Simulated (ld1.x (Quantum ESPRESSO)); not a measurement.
## Pseudopotential generation for fluorine: ultrasoft, LDA (PZ), non-relativistic.

- Element: F
- Generator: ld1.x (Quantum ESPRESSO) 7.5
- Type: ultrasoft
- Functional: LDA (PZ)
- Relativity: non-relativistic
- Frozen core: [He]
- Valence charge: 7
- Reference configuration: 2s2 2p5
- Partial waves: 2s (bound): rcut 0.35, rcutus 0.50 bohr; 2s channel at -1.85 Ry: rcut 0.35, rcutus 0.50 bohr; 2p (bound): rcut 1.45, rcutus 1.65 bohr; 2p channel at -0.4 Ry: rcut 1.45, rcutus 1.65 bohr
- Local potential: all-electron potential smoothed inside 0.80 bohr (lloc = -1)
- Core correction: a·sin(br)/r model core inside 0.30 bohr
- Augmentation charge: built from norm-conserving waves at rcut, not smoothed further

**Question.** Is a potential produced?

**Answer.** No. ld1.x (Quantum ESPRESSO) 7.5 stopped with "run_pseudo: Errors in PS-KS equation": the pseudo-atom solver did not find the valence states with the expected number of nodes, which is the usual sign of a ghost state. Before that it printed "Warning: n=1, l=0 expected 0 nodes, found 1".

The run behind this lasted 0.42 s of wall time on one thread (processor not recorded).
